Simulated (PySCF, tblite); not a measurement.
Species: C7H9FO.
Numbering: `[CH2:1]=[CH:2][CH2:3][C@:4]1([F:5])[CH:6]=[CH:7][CH2:8][O:9]1` (hydrogens: H10, H11 on C1; H12 on C2; H13, H14 on C3; H15 on C6; H16 on C7; H17, H18 on C8)

Computed with GFN2-xTB (tblite), gas phase: nudged elastic band of 9 images (0 to 8), spring 0.2 eV/Å², climbing image at the end, force threshold 0.05 eV/Å. No saddle search or frequency run followed, so the top image need not be a first-order saddle, and its height can exceed the method's true barrier by a kcal/mol or more.

Path: rotation about C3–C4 (allylic carbon, sp3 C–F carbon), followed by the dihedral C2–C3–C4–O9.

Image 0 (start, dihedral 180°):
```
atom  x, y, z in Å
C1     -2.943    0.196   -0.391
C2     -2.041    0.148    0.572
C3     -0.885   -0.800    0.596
C4      0.453   -0.057    0.613
F5      0.489    0.718    1.790
C6      0.712    0.862   -0.553
C7      1.935    0.637   -1.002
C8      2.565   -0.463   -0.205
O9      1.524   -0.937    0.642
H10    -3.763    0.892   -0.365
H11    -2.906   -0.468   -1.239
H12    -2.093    0.825    1.413
H13    -0.920   -1.414    1.499
H14    -0.892   -1.454   -0.276
H15    -0.013    1.583   -0.874
H16     2.452    1.131   -1.802
H17     3.407   -0.093    0.394
H18     2.910   -1.298   -0.822
```

Image 8 (end, -0.002 eV, dihedral -67°):
```
atom  x, y, z in Å
C1     -2.541   -0.620   -0.854
C2     -1.742    0.142   -0.133
C3     -1.006   -0.327    1.082
C4      0.504   -0.190    0.885
F5      1.108   -0.547    2.112
C6      1.006    1.181    0.510
C7      1.844    1.060   -0.505
C8      1.937   -0.378   -0.905
O9      0.976   -1.045   -0.097
H10    -3.051   -0.246   -1.725
H11    -2.717   -1.652   -0.601
H12    -1.570    1.175   -0.408
H13    -1.282    0.272    1.953
H14    -1.224   -1.375    1.286
H15     0.727    2.057    1.062
H16     2.404    1.829   -1.002
H17     2.940   -0.783   -0.718
H18     1.677   -0.549   -1.955
```

**Question.** What do the inner images look like?

**Answer.** 
Image 1: +0.016 eV, dihedral -166°
```
atom  x, y, z in Å
C1     -2.861    0.128   -0.506
C2     -2.010    0.192    0.499
C3     -0.892   -0.779    0.706
C4      0.473   -0.083    0.688
F5      0.618    0.586    1.922
C6      0.691    0.925   -0.413
C7      1.868    0.695   -0.969
C8      2.506   -0.489   -0.314
O9      1.509   -0.996    0.567
H10    -3.655    0.845   -0.628
H11    -2.804   -0.651   -1.248
H12    -2.079    0.982    1.234
H13    -0.992   -1.273    1.676
H14    -0.890   -1.539   -0.076
H15    -0.018    1.702   -0.619
H16     2.350    1.239   -1.759
H17     3.402   -0.195    0.249
H18     2.774   -1.282   -1.019
```

Image 2: +0.050 eV, dihedral -152°
```
atom  x, y, z in Å
C1     -2.785    0.047   -0.610
C2     -1.978    0.221    0.418
C3     -0.904   -0.745    0.807
C4      0.492   -0.105    0.750
F5      0.753    0.451    2.021
C6      0.691    0.986   -0.274
C7      1.817    0.755   -0.926
C8      2.436   -0.508   -0.418
O9      1.473   -1.047    0.480
H10    -3.544    0.766   -0.867
H11    -2.725   -0.828   -1.236
H12    -2.055    1.105    1.038
H13    -1.065   -1.099    1.828
H14    -0.903   -1.605    0.137
H15     0.015    1.813   -0.365
H16     2.272    1.347   -1.696
H17     3.379   -0.302    0.107
H18     2.622   -1.246   -1.204
```

Image 3: +0.084 eV, dihedral -137°
```
atom  x, y, z in Å
C1     -2.716   -0.048   -0.699
C2     -1.943    0.237    0.332
C3     -0.919   -0.696    0.894
C4      0.507   -0.123    0.799
F5      0.883    0.300    2.093
C6      0.711    1.045   -0.135
C7      1.781    0.815   -0.875
C8      2.356   -0.519   -0.518
O9      1.413   -1.087    0.383
H10    -3.437    0.656   -1.079
H11    -2.665   -0.999   -1.201
H12    -2.022    1.196    0.826
H13    -1.134   -0.896    1.947
H14    -0.931   -1.644    0.356
H15     0.089    1.917   -0.111
H16     2.222    1.451   -1.618
H17     3.335   -0.407   -0.032
H18     2.461   -1.192   -1.374
```

Image 4 (top): +0.099 eV, dihedral -122°
```
atom  x, y, z in Å
C1     -2.658   -0.154   -0.769
C2     -1.905    0.240    0.240
C3     -0.935   -0.637    0.966
C4      0.517   -0.139    0.837
F5      0.992    0.135    2.140
C6      0.750    1.098    0.003
C7      1.761    0.874   -0.817
C8      2.269   -0.518   -0.611
O9      1.334   -1.112    0.281
H10    -3.338    0.519   -1.262
H11    -2.631   -1.165   -1.139
H12    -1.970    1.259    0.596
H13    -1.192   -0.671    2.028
H14    -0.970   -1.653    0.572
H15     0.193    2.003    0.143
H16     2.201    1.549   -1.526
H17     3.275   -0.505   -0.167
H18     2.295   -1.116   -1.527
```

Image 5: +0.084 eV, dihedral -108°
```
atom  x, y, z in Å
C1     -2.612   -0.268   -0.817
C2     -1.861    0.232    0.144
C3     -0.951   -0.570    1.020
C4      0.522   -0.155    0.863
F5      1.071   -0.039    2.161
C6      0.801    1.140    0.138
C7      1.757    0.930   -0.750
C8      2.181   -0.503   -0.696
O9      1.244   -1.120    0.178
H10    -3.249    0.360   -1.416
H11    -2.626   -1.321   -1.043
H12    -1.887    1.294    0.348
H13    -1.235   -0.435    2.067
H14    -1.021   -1.630    0.776
H15     0.312    2.059    0.390
H16     2.209    1.639   -1.417
H17     3.201   -0.593   -0.296
H18     2.134   -1.015   -1.662
```

Image 6: +0.048 eV, dihedral -94°
```
atom  x, y, z in Å
C1     -2.579   -0.384   -0.845
C2     -1.816    0.213    0.050
C3     -0.969   -0.496    1.058
C4      0.520   -0.171    0.875
F5      1.116   -0.216    2.158
C6      0.860    1.167    0.266
C7      1.770    0.983   -0.675
C8      2.096   -0.474   -0.772
O9      1.149   -1.110    0.076
H10    -3.173    0.181   -1.543
H11    -2.645   -1.456   -0.914
H12    -1.780    1.294    0.090
H13    -1.261   -0.196    2.067
H14    -1.083   -1.577    0.966
H15     0.436    2.084    0.623
H16     2.248    1.720   -1.290
H17     3.120   -0.670   -0.423
H18     1.982   -0.886   -1.779
```

Image 7: +0.012 eV, dihedral -80°
```
atom  x, y, z in Å
C1     -2.563   -0.502   -0.851
C2     -1.780    0.183   -0.042
C3     -0.988   -0.415    1.077
C4      0.512   -0.183    0.875
F5      1.130   -0.391    2.131
C6      0.928    1.181    0.386
C7      1.804    1.028   -0.592
C8      2.021   -0.432   -0.841
O9      1.053   -1.083   -0.026
H10    -3.118   -0.022   -1.640
H11    -2.685   -1.567   -0.757
H12    -1.674    1.253   -0.165
H13    -1.273    0.041    2.029
H14    -1.154   -1.490    1.136
H15     0.571    2.083    0.842
H16     2.322    1.787   -1.146
H17     3.036   -0.735   -0.548
H18     1.849   -0.730   -1.879
```

The largest changes of bonds and angles from start to top: C3–C4 1.531 → 1.541 Å, C4–C6 1.507 → 1.510 Å, C4–F5 1.410 → 1.413 Å, C4–C3–H13 107.0 → 108.2°, C7–C6–H15 129.7 → 128.5°, C3–C4–C6 116.0 → 117.1°. GFN2-xTB torsional profiles can miss by a kcal/mol or more and can put conformers in the wrong order.

**Question.** What do single points at PBE0/pcSseg-1 (PySCF, no dispersion term) give on some images?

**Answer.** 
```tsv
image	GFN2-xTB E (eV)	DFT E (eV)	HOMO (eV)	LUMO (eV)	dipole (D)
0	0.000	0.000	-7.53	-0.26	2.63
2	0.050	0.123	-7.61	-0.18	2.66
4	0.099	0.212	-7.62	-0.31	2.65
6	0.048	0.127	-7.63	-0.33	2.67
8	-0.002	0.040	-7.61	-0.25	2.75
```

Energies count from image 0 at each level. At the GFN2-xTB top the DFT energy is 4.9 kcal/mol against 2.3; the geometries weren't optimised at the DFT level.

What follows is the cost of the whole band run. Hardware: one thread, Arm Neoverse V2, no GPU (shared host). Cost: 2.3 s.
